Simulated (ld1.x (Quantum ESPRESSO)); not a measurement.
## Building the ultrasoft potential for Th (Z = 90) (PBE, scalar-relativistic).

Th, ultrasoft, made with ld1.x (Quantum ESPRESSO) 7.5 (PBE, scalar-relativistic). Core [Xe] 4f14 5d10 6s2, reference 5f0 6p6 6d2 7s1 7p0 (charge +1). Waves: 7s (bound): rcut 2.55, rcutus 2.90 bohr; 7s channel at 1.6 Ry: rcut 2.55, rcutus 2.90 bohr; 6p (bound): rcut 3.05, rcutus 3.50 bohr; 7p (bound, empty): rcut 3.05, rcutus 3.50 bohr; 6d (bound): rcut 3.00, rcutus 3.30 bohr; 6d channel at 1.7 Ry: rcut 3.00, rcutus 3.30 bohr; 5f (bound, empty): rcut 1.10, rcutus 1.25 bohr; 5f channel at 0.4 Ry: rcut 1.10, rcutus 1.25 bohr. Local part: all-electron potential smoothed inside 2.05 bohr (lloc = -2). Core correction: a·sin(br)/r model core inside 1.15 bohr. Augmentation charge: PSQ, radius 0.95 bohr.

All-electron outer shells of the reference configuration (PBE, scalar-relativistic, ld1.x):

```csv
shell,level (eV),outermost node (bohr),outermost maximum (bohr)
5d,-96.93,0.44,0.83
6s,-51.90,0.81,1.42
6p,-29.33,0.93,1.67
5f,-9.78,0.46,1.15
7s,-9.46,1.81,3.40
6d,-8.65,1.12,2.37
7p,-5.49,2.24,4.43
```

(1) Does this generation succeed?

## Answers

(1) No. ld1.x (Quantum ESPRESSO) 7.5 stopped with "chargeps: negative rho": the pseudo-density turned negative during the self-consistent test, most likely because a state had been found with a wrong node count and its wave set to zero before. Before that it printed "Warning: n=1, l=0 expected 0 nodes, found 1".

Run time: the run behind this lasted 0.22 s of wall time on one thread (processor not recorded).
